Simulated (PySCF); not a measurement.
One ligand changed at a time: L-Ag-X. Isolated molecules, 0 K electronic values unless said otherwise. One relaxed conformer stands for each flexible species; it need not be the lowest. Multiplicities are imposed; where one is given, others were not computed.

A: L = CO, X = H ([Ag(CO)(H)])
B: L = NH3, X = Cl ([Ag(NH3)(Cl)])
C: L = C2H4, X = CN ([Ag(C2H4)(CN)])
D: L = CO, X = CN ([Ag(CO)(CN)])
E: L = NH3, X = F ([Ag(NH3)(F)])
F: L = NH3, X = H ([Ag(NH3)(H)])

Question: Order them by HOMO (lowest first) at the level PBE-D3(BJ)/def2-TZVP // r2SCAN-D4/def2-SVP (PySCF).

Answer: D (-7.11 eV), C (-6.64 eV), A (-5.89 eV), E (-5.58 eV), B (-5.47 eV), F (-4.92 eV)
